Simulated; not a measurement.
Ionisation ladder of hafnium, from Hf I to Hf XXII. Each ion is in the ground configuration listed by NIST, and IE = E(next ion) - E(this ion). Calculated with a radial shooting solver on a logarithmic mesh with Libxc functionals: non-relativistic Kohn-Sham, TPSS, spin-polarised, spherical densities, point nucleus; open shells are filled with parallel spins first (spin-orbit coupling, left out, can overturn this in heavy ions); meta-GGA in the generalised Kohn-Sham scheme; relativity is left out, which matters for an element this heavy.

| species | configuration | IE, Delta-SCF (eV) | -e(HOMO) (eV) | HOMO | <r> HOMO (bohr) | IE, NIST (eV) | kind | error (eV) |
|---|---|---|---|---|---|---|---|---|
| Hf I | [Xe] 4f14 5d2 6s2 | 8.129 | 3.951 | 6s down | 3.90 | 6.825 | exp. | +1.304 |
| Hf II | [Xe] 4f14 5d1 6s2 | 11.181 | 10.661 | 6s down | 3.39 | 14.61 | theory | -3.429 |
| Hf III | [Xe] 4f14 5d2 | 22.857 | 17.746 | 5d up | 2.04 | 22.55 | theory | +0.307 |
| Hf IV | [Xe] 4f14 5d1 | 33.823 | 28.168 | 5d up | 1.89 | 33.37 | semi-emp. | +0.453 |
| Hf V | [Xe] 4f14 | 76.098 | 64.144 | 4f | 0.647 | 68.37 | semi-emp. | +7.728 |
| Hf VI | [Xe] 4f13 | 99.313 | 88.386 | 4f down | 0.625 | 98 | theory | +1.313 |
| Hf VII | [Kr] 4d10 4f13 5s2 5p5 | 115.44 | 107.10 | 4f down | 0.619 | 118 | theory | -2.6 |
| Hf VIII | [Kr] 4d10 4f13 5s2 5p4 | 131.71 | 123.58 | 5p down | 1.25 | 137 | theory | -5.3 |
| Hf IX | [Kr] 4d10 4f13 5s2 5p3 | 153.61 | 144.86 | 5p up | 1.22 | 157 | theory | -3.4 |
| Hf X | [Kr] 4d10 4f13 5s2 5p2 | 182.23 | 162.39 | 5p up | 1.20 | 187 | theory | -4.8 |
| Hf XI | [Kr] 4d10 4f12 5s2 5p2 | 193.32 | 184.20 | 5p up | 1.17 | 209 | theory | -15.7 |
| Hf XII | [Kr] 4d10 4f12 5s2 5p1 | 211.54 | 202.44 | 5p up | 1.15 | 230 | theory | -18.5 |
| Hf XIII | [Kr] 4d10 4f12 5s2 | 259.20 | 242.83 | 4f down | 0.579 | 270 | theory | -10.8 |
| Hf XIV | [Kr] 4d10 4f11 5s2 | 280.98 | 271.34 | 5s down | 1.06 | 310 | theory | -29.0 |
| Hf XV | [Kr] 4d10 4f11 5s1 | 304.89 | 294.93 | 5s up | 1.04 | 334 | theory | -29.1 |
| Hf XVI | [Kr] 4d10 4f11 | 343.84 | 326.06 | 4f down | 0.556 | 359 | theory | -15.2 |
| Hf XVII | [Kr] 4d10 4f10 | 380.25 | 361.84 | 4f down | 0.544 | 399 | theory | -18.7 |
| Hf XVIII | [Kr] 4d10 4f9 | 417.89 | 398.87 | 4f down | 0.533 | 440 | theory | -22.1 |
| Hf XIX | [Kr] 4d10 4f8 | 456.69 | 437.10 | 4f down | 0.522 | 481 | theory | -24.3 |
| Hf XX | [Kr] 4d10 4f7 | 507.54 | 486.92 | 4f up | 0.508 | 520 | theory | -12.5 |
| Hf XXI | [Kr] 4d10 4f6 | 549.54 | 528.35 | 4f up | 0.498 | 570 | theory | -20.5 |
| Hf XXII | [Kr] 4d10 4f5 | 592.66 | 570.92 | 4f up | 0.490 | 610 | theory | -17.3 |

Reference values: NIST Atomic Spectra Database (exp. = measured, semi-emp. = semi-empirical, theory = theoretical value adopted there). The ionisation energy per charge of the ion left behind rises most, in proportion, at Hf V ([Xe] 4f14), from 8.456 to 15.220 eV. Against the entries that are not theoretical the mean signed error is +10.6 % and the largest +19.1 %. Relativity is left out here, which matters for elements this heavy. Open shells are spherical and high-spin; term and fine-structure splittings are not resolved.

Cost: 23 timed runs behind this needed 0.18 to 3.5 s of wall time each (median 0.23 s), on one thread (processor not recorded).
